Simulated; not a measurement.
All-electron atom: the plutonium ion Pu4+ in [Rn] 5f4.

All-electron calculation, Dirac Kohn-Sham, PBEsol, spin-unpolarised, spherical densities, point nucleus; open shells fill j = l - 1/2 first. Program: a radial shooting solver on a logarithmic mesh with Libxc functionals.

Energy parts (hartree):
part                       energy
total                 -29682.1703
kinetic                36885.0460
electron-nucleus      -76974.3417
Hartree                10896.8945
exchange-correlation    -489.7690

Orbitals (lengths in bohr, moments of r in powers of bohr):
orbital  occ.  eigenvalue (hartree)   <1/r>  small-component weight
1s1/2       2             -4487.361   128.0                1.34e-01
2s1/2       2             -846.1541   32.50                3.18e-02
2p1/2       2             -816.3120   32.36                3.19e-02
2p3/2       4             -659.6579   23.36                2.67e-02
3s1/2       2             -216.2148   11.78                1.09e-02
3p1/2       2             -202.6966   11.67                1.09e-02
3p3/2       4             -166.3955   9.285                9.36e-03
3d3/2       4             -145.2583   9.190                9.25e-03
3d5/2       6             -137.9868   8.721                8.88e-03
4s1/2       2             -56.91531   5.051                4.00e-03
4p1/2       2             -50.79771   4.935                3.90e-03
4p3/2       4             -41.22524   4.115                3.31e-03
4d3/2       4             -31.56584   3.938                3.10e-03
4d5/2       6             -29.81883   3.773                2.96e-03
4f5/2       6             -17.10799   3.515                2.62e-03
4f7/2       8             -16.64407   3.453                2.56e-03
5s1/2       2             -13.94592   2.258                1.32e-03
5p1/2       2             -11.53183   2.145                1.22e-03
5p3/2       4              -9.19568   1.839                1.01e-03
5d3/2       4              -5.67025   1.620                8.17e-04
5d5/2       6              -5.32069   1.558                7.72e-04
6s1/2       2              -3.27621  0.9694                3.36e-04
6p1/2       2              -2.54586  0.8705                2.77e-04
6p3/2       4              -2.12519  0.7513                2.18e-04
5f5/2       4              -1.59177   1.075                3.94e-04
5f7/2       0              -1.54644   1.051                3.79e-04

The highest occupied level is 5f5/2 at -43.314 eV. For comparison, the ionisation energy in NIST's Atomic Spectra Database is 49 eV (theoretical). In exact Kohn-Sham theory the highest level is minus the ionisation energy, but local and semilocal functionals leave it too shallow, through self-interaction and a potential that decays too fast; potentials with the right tail come closer.

Beside tabulated values, note that spin-unpolarised runs miss the spin-polarisation part of the exchange energy of open shells.

Time and hardware: the calculation behind this needed 0.22 s on one thread (processor not recorded).
